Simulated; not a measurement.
Reactions of `C#CCCCO`.

Isolated molecules relaxed with PBE0-D4/def2-TZVP; ΔE leaves out vibrations. CBS: MP2 limit from def2 TZ/QZ plus the TZ coupled-cluster correction, frozen cores. This one scheme is used for every species. DFT in def2-TZVPP. For As outer-core shells are correlated without core-valence functions, which leaves a few kJ/mol of doubt a bond. Scalar relativity is left out up to krypton. One conformer a species, not always the lowest.

```csv
reaction,r2SCAN-D4 (kJ/mol),CCSD(T)/CBS(def2) (kJ/mol)
`C#CCCCO` + arsine → `OCC[AsH2]` + `C#CC`,-10,-10
`C#CCCCO` + `CC(O)F` → `C#COC(C)F` + `CCCO`,76,89
`C#CCCCO` → `C=C(C)C(C)=O`,-165,-141
`C#CCCCO` + H₂ → `C#CCC` + CH₃OH,-48,-48
`C#CCCCO` → `C=C(C=O)CC`,-140,-119
`C#CCCCO` → `C=CCC1CO1`,-23,-2
`C#CCCCO` + ethane → `C#CCCCCC` + H₂O,-41,-52
`C#CCCCO` + H₂S → `C#CCCS` + CH₃OH,19,20
`C#CCCCO` + `CC(O)O` → `C#COC(C)O` + `CCCO`,61,75
`C#CCCCO` + `CCCCCCC` → `CCCCC(CC)CO` + `C#CCC`,0,-1
```

Largest T1 diagnostic: 0.013, for `C=C(C=O)CC`.

Wall times of runs on species here: CCSD(T)/def2-TZVPP single point (22 runs), 0.1 s to 19 min each. They ran on 2 to 4 threads of various AMD EPYC, Arm Neoverse and Intel Xeon processors (where recorded), plus one NVIDIA H100 GPU for 3 of the runs. Some shared hosts and GPUs; development build.
